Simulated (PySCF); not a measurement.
# Two-component Hartree-Fock for Po⁵⁶⁺ (polonium, charge +56)

Start: [Ar] 3d10. Calculated with PySCF 2.14 in an uncontracted even-tempered set (15 s from 16 bohr⁻², ratio 2.8; 13 p from 21 bohr⁻², ratio 2.8; 8 d from 21 bohr⁻², ratio 2.8; 3 f from 79 bohr⁻², ratio 3): generalised Hartree-Fock with the X2C-1e Hamiltonian and a Gaussian nucleus; one run each with spin-orbit coupling (SO) switched off, then screened by Boettger's factors.

```json
{"spinor shell": "1s1/2", "electrons": "2", "ε, spin-free (eV)": "-96958.0", "ε, screened SO (eV)": "-96916.4", "weight of nominal j (screened SO)": "1.000", "rms radius, screened SO (bohr)": "0.0175"}
{"spinor shell": "2s1/2", "electrons": "2", "ε, spin-free (eV)": "-20293.8", "ε, screened SO (eV)": "-20281.6", "weight of nominal j (screened SO)": "1.000", "rms radius, screened SO (bohr)": "0.0705"}
{"spinor shell": "2p1/2", "electrons": "2", "ε, spin-free (eV)": "-17818.8", "ε, screened SO (eV)": "-19615.0", "weight of nominal j (screened SO)": "1.000", "rms radius, screened SO (bohr)": "0.0594"}
{"spinor shell": "2p3/2", "electrons": "4", "ε, spin-free (eV)": "-17818.8", "ε, screened SO (eV)": "-17140.4", "weight of nominal j (screened SO)": "1.000", "rms radius, screened SO (bohr)": "0.0679"}
{"spinor shell": "3s1/2", "electrons": "2", "ε, spin-free (eV)": "-7258.3", "ε, screened SO (eV)": "-7255.0", "weight of nominal j (screened SO)": "1.000", "rms radius, screened SO (bohr)": "0.177"}
{"spinor shell": "3p1/2", "electrons": "2", "ε, spin-free (eV)": "-6534.0", "ε, screened SO (eV)": "-6962.3", "weight of nominal j (screened SO)": "1.000", "rms radius, screened SO (bohr)": "0.168"}
{"spinor shell": "3p3/2", "electrons": "4", "ε, spin-free (eV)": "-6534.0", "ε, screened SO (eV)": "-6368.7", "weight of nominal j (screened SO)": "1.000", "rms radius, screened SO (bohr)": "0.185"}
{"spinor shell": "3d3/2", "electrons": "4", "ε, spin-free (eV)": "-5842.7", "ε, screened SO (eV)": "-5917.8", "weight of nominal j (screened SO)": "1.000", "rms radius, screened SO (bohr)": "0.159"}
{"spinor shell": "3d5/2", "electrons": "6", "ε, spin-free (eV)": "-5842.7", "ε, screened SO (eV)": "-5791.9", "weight of nominal j (screened SO)": "1.000", "rms radius, screened SO (bohr)": "0.164"}
```

```
   quantity     spin-free   screened SO
E (hartree)  -19636.88447  -19679.75428
        M_J             0             0
       ⟨J²⟩         0.000         0.000
       ⟨L²⟩         0.000         0.110
       ⟨S²⟩         0.000         0.110
```

Breit and QED terms are absent; they matter most for the inner s and p1/2 levels.

Densities and radii are taken from the X2C orbitals without a picture-change correction, which distorts them close to the nucleus.

Without spin-orbit coupling the j labels of p, d and f shells carry no meaning; the spin-free column gives the mean over the occupied spinors of each nl shell.
